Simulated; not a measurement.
All-electron atom: Mn IV in [Ne] 3s1.5 3p6 3d4 4p0.5 (fractional occupations, a model configuration). All-electron calculation, scalar-relativistic Kohn-Sham, BLYP, spin-polarised, spherical densities, finite nucleus; open shells are filled with parallel spins first; Fermi nuclear charge, rms radius 3.7057 fm. Program: a radial shooting solver on a logarithmic mesh with Libxc functionals.

X-ray form factor f0, the Fourier transform of the density (f0(0) = 22):

| sin(theta)/lambda (1/angstrom) | f0 (electrons) |
|---|---|
| 0.05 | 21.712 |
| 0.1 | 20.916 |
| 0.15 | 19.771 |
| 0.2 | 18.436 |
| 0.25 | 17.027 |
| 0.3 | 15.621 |
| 0.4 | 13.019 |
| 0.5 | 10.896 |
| 0.6 | 9.313 |
| 0.8 | 7.403 |
| 1 | 6.359 |
| 1.25 | 5.382 |
| 1.5 | 4.472 |
| 2 | 2.959 |

The run behind this needed 0.19 s of wall time on one thread (processor not recorded).
